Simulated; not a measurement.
A run on BrNO, SMILES `O=NBr` with other settings.

```yaml
crystal:
  periodic: [false, false, false]
  atoms:
    - {symbol: O, position_ang: [0.912611, -0.561657, 0.429972]}
    - {symbol: N, position_ang: [-0.035950, -0.625977, -0.221295]}
    - {symbol: Br, position_ang: [-0.889310, 1.247770, -0.201471]}
basis:
  gaussian: {orbitals: def2-mTZVP}
total_charge: 1
magnetization: {spin_polarized: true, initial_magnetization: 1}
hamiltonian: {xc: {name: SPW92}}
```

```sh
$ dft run in.yaml --threads 4 --pin off --events-out ev --progress --plain --max-ram 10444MiB
```

Output, abridged:

```
Functional definition: SPW92
656 factors; their error is unknown
mean field evaluation 1: about -73380.8870 eV, gradient 1.1e2 eV
mean field evaluation 2: about -72523.9934 eV, gradient 3.3e2 eV
mean field evaluation 4: about -73445.0483 eV, gradient 2.3e1 eV
mean field evaluation 8: about -73448.0768 eV, gradient 7.0e0 eV
mean field evaluation 16: about -73448.3905 eV, gradient 2.2e0 eV
mean field evaluation 32: about -73448.4048 eV, gradient 1.8e-3 eV
mean field -73448.40478612 eV, -2699.1790907729 hartree, gradient 3.3e-6 eV, S^2 0.752534; 11 other end points of the search recorded, 0 dependent functions left out
reference -73448.40480786 eV, -2699.1790915719 hartree; 25, 24 occupied and 54, 55 virtual orbitals, 656 factors
Total energy: -73448.40480786 eV, -2699.1790915719 hartree
```

Run time 2.2 s (4 threads of an Arm Neoverse V1 on a shared host); peak host memory 0.14 GiB.
